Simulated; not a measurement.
Reactions of `C=CCO[SiH3]`.

Gas-phase electronic energies from the program, PBE0-D4/def2-TZVP geometries. CCSD(T)/CBS adds triple-zeta CCSD(T) − MP2 to the extrapolated MP2 energy (def2 sets, frozen cores). This one scheme is used for every species. Functionals use def2-TZVPP. For Se outer-core shells are correlated without core-valence functions, which leaves a few kJ/mol of doubt a bond. Scalar relativity is left out up to krypton. One conformer a species, not always the lowest.

```csv
reaction,CCSD(T)/CBS(def2) (eV)
`C=CCO[SiH3]` + `C[SiH2][AlH][OH]` → `C[SiH2][AlH][O][SiH3]` + `C=CCO`,?
`C=CCO[SiH3]` + BH₃ → `BCO[SiH3]` + `C=C`,-0.30
`C=CCO[SiH3]` + `CO[SiH2]N` → `C=C[SiH](N)OC` + `CO[SiH3]`,-0.34
`C=CCO[SiH3]` + `S[Si](Cl)(Cl)Cl` → `C=CS[Si](Cl)(Cl)Cl` + `CO[SiH3]`,0.20
`C=CCO[SiH3]` + `O=CO` → `O=CO[SiH3]` + `C=CCO`,0.03
`C=CCO[SiH3]` + `OB(O)O` → `OB(O)O[SiH3]` + `C=CCO`,?
`C=CCO[SiH3]` + `O=CO` → `C=CCOC=O` + `O[SiH3]`,?
`C=CCO[SiH3]` + `O[SiH3]` → `[SiH3]O[SiH3]` + `C=CCO`,-0.22
`C=CCO[SiH3]` + `CS[Si]O` → `CS[Si]O[SiH3]` + `C=CCO`,-0.09
`C=CCO[SiH3]` + H₂Se → `[SiH3][SeH]` + `C=CCO`,0.23
```

Question: Fill in the missing values. (Best estimate.)

Answer: The calculation gave: `C=CCO[SiH3]` + `C[SiH2][AlH][OH]` → `C[SiH2][AlH][O][SiH3]` + `C=CCO`: -0.26 eV; `C=CCO[SiH3]` + `OB(O)O` → `OB(O)O[SiH3]` + `C=CCO`: -0.06 eV; `C=CCO[SiH3]` + `O=CO` → `C=CCOC=O` + `O[SiH3]`: -0.13 eV.

Largest T1 diagnostic: 0.016, for `O=CO`.

Wall times of runs on species here (3 to 15 atoms): PBE0-D4/def2-TZVPP single point (23 runs), 0.45 to 21 s each on 2 to 4 threads, plus one NVIDIA H100 GPU for 2 of the runs; PBE0-D4/def2-TZVP vibrational analysis (17 runs), 3.5 s to 3.1 min each on 2 to 4 threads. They ran on various AMD EPYC, Arm Neoverse and Intel Xeon processors (where recorded). Some hosts and some GPUs were shared, so the times are rough. The program was a development build.
